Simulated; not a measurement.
The numbers below are computed, except where a source is named.
All-electron atom: He II in 1s0.5 2p0.5 (fractional occupations, a model configuration). Level of theory: scalar-relativistic Kohn-Sham, r2SCAN, spin-polarised, spherical densities, finite nucleus; open shells are filled with parallel spins first; meta-GGA in the generalised Kohn-Sham scheme; Gaussian nuclear charge, rms radius 1.6755 fm (a radial shooting solver on a logarithmic mesh with Libxc functionals).

Normalised radial functions P(r) = r R(r), r in bohr:

```
   r/bohr * 2s up, o 2p up (the largest magnitude, 0.59, reaches the edge; | marks zero, & curves that meet)
   0.0334                             o *
  0.04047                             o  *
  0.04943                             o  *
   0.0599                             o   *
  0.07258                             o    *
  0.08794                             o     *
   0.1066                             o      *
   0.1291                             |o      *
   0.1577                             |o       *
   0.1911                             |o        *
   0.2315                             | o        *
   0.2805                             |  o        *
   0.3399                             |  o        *
   0.4118                             |    o      *
    0.499                             |     o     *
   0.6095                             |       o *
   0.7385                             |      *   o
   0.8948                             |  *          o
    1.084                           * |                o
    1.314                    *        |                   o
    1.592              *              |                      o
    1.944       *                     |                        o
    2.356   *                         |                         o
    2.854  *                          |                        o
    3.459    *                        |                     o
    4.191         *                   |                 o
    5.078               *             |           o
    6.202                     *       |      o
    7.515                         *   |  o
    9.106                            *|o
    11.03                             &
```

2s up (empty): eigenvalue -8.783 eV, 1 radial node at r = 0.995 bohr, <r> = 3.28 bohr, 90 % of the charge inside 4.98 bohr. 2p up: eigenvalue -7.791 eV, 0 radial nodes, <r> = 2.96 bohr, 90 % of the charge inside 4.75 bohr.

Cost: the run behind this needed 0.07 s of wall time on one thread (processor not recorded).
